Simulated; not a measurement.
U26+, 66 electrons, occupied as [Kr] 4d10 4f14 5s2 5p4 (the NIST ground configuration).

Calculated with a radial shooting solver on a logarithmic mesh with Libxc functionals: scalar-relativistic Kohn-Sham, exchange-only LDA, spin-polarised, spherical densities, point nucleus; open shells are filled with parallel spins first (spin-orbit coupling, left out, can overturn this in heavy ions).

Energy parts (Ry):
| part | energy |
|---|---|
| total | -55368.5080 |
| kinetic | 65293.3106 |
| electron-nucleus | -137047.1601 |
| Hartree | 17232.5731 |
| exchange | -847.2315 |

Orbitals (lengths in bohr, moments of r in powers of bohr; <r^-3> diverges for s and p1/2; r(90%) holds 90 % of the orbital's charge):
\begin{tabular}{lrrrrr}
orbital & occ. & eigenvalue (Ry) & r(90%) & <r^-3> & <r> \\ \hline
1s up & 1 & -8577.696 & 0.0253 & - & 0.01364 \\
1s down & 1 & -8577.645 & 0.0253 & - & 0.01364 \\
2s up & 1 & -1644.231 & 0.0895 & - & 0.05729 \\
2s down & 1 & -1644.201 & 0.0895 & - & 0.05729 \\
2p up & 3 & -1374.071 & 0.0874 & 47520 & 0.05340 \\
2p down & 3 & -1374.031 & 0.0874 & 47520 & 0.05340 \\
3s up & 1 & -451.1364 & 0.217 & - & 0.1477 \\
3s down & 1 & -451.1027 & 0.217 & - & 0.1477 \\
3p up & 3 & -376.1454 & 0.227 & 11550 & 0.1520 \\
3p down & 3 & -376.1089 & 0.227 & 11550 & 0.1520 \\
3d up & 5 & -311.4028 & 0.214 & 1285 & 0.1381 \\
3d down & 5 & -311.3678 & 0.214 & 1285 & 0.1381 \\
4s up & 1 & -149.7469 & 0.455 & - & 0.3186 \\
4s down & 1 & -149.6897 & 0.455 & - & 0.3185 \\
4p up & 3 & -125.0769 & 0.494 & 3086 & 0.3424 \\
4p down & 3 & -125.0126 & 0.493 & 3088 & 0.3423 \\
4d up & 5 & -100.4061 & 0.522 & 315.3 & 0.3535 \\
4d down & 5 & -100.3329 & 0.521 & 315.8 & 0.3532 \\
4f up & 7 & -74.33269 & 0.531 & 71.70 & 0.3452 \\
4f down & 7 & -74.25540 & 0.530 & 71.86 & 0.3447 \\
5s up & 1 & -66.52931 & 0.874 & - & 0.6265 \\
5s down & 1 & -66.21461 & 0.873 & - & 0.6256 \\
5p up & 3 & -57.87203 & 0.954 & 922.3 & 0.6818 \\
5p down & 1 & -57.53415 & 0.954 & 925.3 & 0.6814 \\
\end{tabular}

The highest occupied level is 5p down at -782.79 eV. For comparison, the ionisation energy in NIST's Atomic Spectra Database is 800 eV (theoretical). In exact Kohn-Sham theory the highest level is minus the ionisation energy; the functional's error, spin-orbit coupling or QED terms that a run lacks, the filling of open shells and the uncertainty of a tabulated value can all part the two. Spin moment in Bohr magnetons: 2. The density falls to 0.001 e/bohr^3 at r = 1.51 bohr. Summed over all electrons, <r^2> = 7.804 bohr^2, which gives a Langevin (diamagnetic) susceptibility term of -6.18 x 10^-6 cm^3/mol.

Cost: the run behind this needed 0.44 s on one thread (processor not recorded).
